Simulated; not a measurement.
A set of 12 reactions (group exchange), with CCSD(T)/CBS values in kJ/mol:

```csv
reaction,ΔE
`[F][Ga]([F])[NH][GaH2]` + `C#N` → `N#[C][Ga]([F])[F]` + `[NH2][GaH2]`,29.9
`CN(P)C=S` + `C#C` → `C#CC=S` + `CNP`,56.0
`CCOC[SiH3]` + `C#CO[CH2][AlH][OH]` → `[OH][AlH][CH2]O[SiH3]` + `C#CCOCC`,-144.4
`[OH][Zr]([F])([F])[Cl]` + `C[Se]CC=S` → `C[Se][Zr]([F])([F])[Cl]` + `OCC=S`,92.2
`O[SiH2][GeH2][OH]` + BH₃ → `[BH2][GeH2][OH]` + `O[SiH3]`,9.6
`C=C[Si](O)(O)C=C` + `CCCCCC` → `C=CCCCCCC` + `C=C[SiH](O)O`,35.4
`CC1CCCCC1` + `CB(S)Br` → `CCB(S)Br` + `C1CCCCC1`,41.9
`C[B]([GaH2])BF` + SiH₄ → `C[B]([SiH3])[GaH2]` + `BF`,-1.4
`BCC(Cl)Cl` + `C1C[SiH2]1` → `BC1C[SiH2]1` + `CC(Cl)Cl`,-64.6
`C[As]([SiH3])C(C)(C)C` + `CCC(C)C` → `CCC(C)(C)C(C)(C)C` + `C[AsH][SiH3]`,25.6
`[Cl][GaH][CH2][GeH3]` + `NBF` → `NB(F)[CH2][GeH3]` + `[Cl][GaH2]`,-0.5
`[NH2][Ga]([SiH3])[BH]F` + `[F][GaH2]` → `F[BH][GaH][F]` + `[NH2][GaH][SiH3]`,-1.3
```

Program: an electronic-structure code. Geometries: PBE0-D4/def2-TZVP. ΔE: electronic, gas phase. CBS: MP2 limit from def2 TZ/QZ plus the TZ coupled-cluster correction, frozen cores. This one scheme is used for every species. DFT in def2-TZVPP. B3LYP here is the variant with VWN-RPA as its local correlation; programs differ in this. Elements past krypton have def2 core potentials. For As, Br, Ga, Ge, Se, Zr outer-core shells are correlated without core-valence functions, which leaves a few kJ/mol of doubt a bond. Scalar relativity is left out up to krypton. One conformer a species, not always the lowest. Close contacts that the SMILES don't draw, and that count in the energies: H···Zr 2.72 Å in `C[Se][Zr]([F])([F])[Cl]`.

Give the mean, mean absolute and largest difference (level minus CCSD(T)/CBS, kJ/mol) for: PBE-D4, PBE0-D4, ωB97X-V, B2PLYP, PBE, B3LYP, MP2/def2-TZVPP, SCS-MP2/def2-TZVPP, CCSD/def2-TZVPP, CCSD(T)/def2-TZVPP, MP2/def2-QZVPP, HF/CBS(def2), MP2/CBS(def2), CCSD/CBS(def2). (An estimate is asked.)

Computed: 
```tsv
level	mean	mean absolute	largest
PBE-D4	0.4	6.9	25.3
PBE0-D4	-0.1	5.3	19.2
ωB97X-V	0.6	4.3	12.0
B2PLYP	0.1	3.2	8.7
PBE	-0.8	8.4	24.1
B3LYP	-0.5	6.4	14.7
MP2/def2-TZVPP	0.6	2.0	4.3
SCS-MP2/def2-TZVPP	0.1	2.3	5.5
CCSD/def2-TZVPP	-0.8	2.4	6.2
CCSD(T)/def2-TZVPP	-0.7	1.9	-4.7
MP2/def2-QZVPP	0.9	2.5	6.7
HF/CBS(def2)	-0.6	8.2	23.9
MP2/CBS(def2)	1.2	3.1	7.9
CCSD/CBS(def2)	-0.1	1.8	5.0
```

The largest T1 diagnostic in the set is 0.017, for `[OH][Zr]([F])([F])[Cl]` (customary mark 0.02).

CCSD(T)/CBS is a level of theory with its own doubt, and the functionals carry their triple-zeta basis error, so these figures describe this set and don't rank the functionals.

Wall times of runs on species here (3 to 29 atoms): PBE-D4/def2-TZVPP single point (48 runs), 0.35 to 20 s each on 2 to 5 threads, plus one NVIDIA H100 GPU for 9 of the runs; wB97X-V/def2-TZVPP single point (48 runs), 0.85 to 19 s each on 2 to 5 threads, plus one NVIDIA H100 GPU for 9 of the runs; PBE0-D4/def2-TZVP relaxation (48 runs), 1.3 s to 3.1 min each on 2 to 5 threads, plus one NVIDIA H100 GPU for 11 of the runs; PBE0-D4/def2-TZVP vibrational analysis (37 runs), 2.1 s to 3.9 min each on 2 to 4 threads, plus one NVIDIA H100 GPU for 3 of the runs. They ran on various AMD EPYC, Arm Neoverse and Intel Xeon processors (where recorded). Some hosts and some GPUs were shared, and the program was a development build.
